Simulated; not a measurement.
The numbers below are computed, except where a source is named.
Species: N. Configuration: [He] 2s2 2p3 (the NIST ground configuration). Level of theory: non-relativistic Kohn-Sham, r2SCAN, spin-polarised, spherical densities, point nucleus; open shells are filled with parallel spins first; meta-GGA in the generalised Kohn-Sham scheme (a radial shooting solver on a logarithmic mesh with Libxc functionals).

Normalised radial functions P(r) = r R(r), r in bohr:

r	2s up	2s down	2p down
0.009233	0.0713	0.0658	0.0008
0.01193	0.0903	0.0834	0.0013
0.01553	0.1146	0.1058	0.0021
0.02006	0.1434	0.1323	0.0035
0.02591	0.1775	0.1639	0.0057
0.03347	0.2171	0.2003	0.0092
0.04324	0.2610	0.2409	0.0149
0.05631	0.3083	0.2845	0.0241
0.07273	0.3513	0.3241	0.0381
0.09395	0.3838	0.3539	0.0592
0.1214	0.3946	0.3636	0.0905
0.1568	0.3697	0.3401	0.1351
0.2041	0.2905	0.2662	0.1984
0.2637	0.1499	0.1350	0.2778
0.3406	-0.0554	-0.0550	0.3725
0.44	-0.3118	-0.2904	0.4781
0.5684	-0.5784	-0.5416	0.5870
0.7401	-0.8004	-0.7546	0.6778
0.956	-0.9008	-0.8614	0.7281
1.235	-0.8565	-0.8400	0.7227
1.595	-0.6884	-0.7017	0.6577
2.061	-0.4617	-0.4983	0.5436
2.683	-0.2462	-0.2887	0.3949
3.466	-0.1032	-0.1361	0.2458
4.477	-0.0310	-0.0488	0.1238
5.784	-0.0062	-0.0125	0.0503

2s up: eigenvalue -21.355 eV, 1 radial node at r = 0.320 bohr, <r> = 1.30 bohr, 90 % of the charge inside 2.08 bohr. 2s down: eigenvalue -15.195 eV, 1 radial node at r = 0.318 bohr, <r> = 1.38 bohr, 90 % of the charge inside 2.24 bohr. 2p down (empty): eigenvalue -3.150 eV, 0 radial nodes, <r> = 1.63 bohr, 90 % of the charge inside 2.86 bohr.

Run time: the calculation behind this took 0.78 s on one thread (processor not recorded).
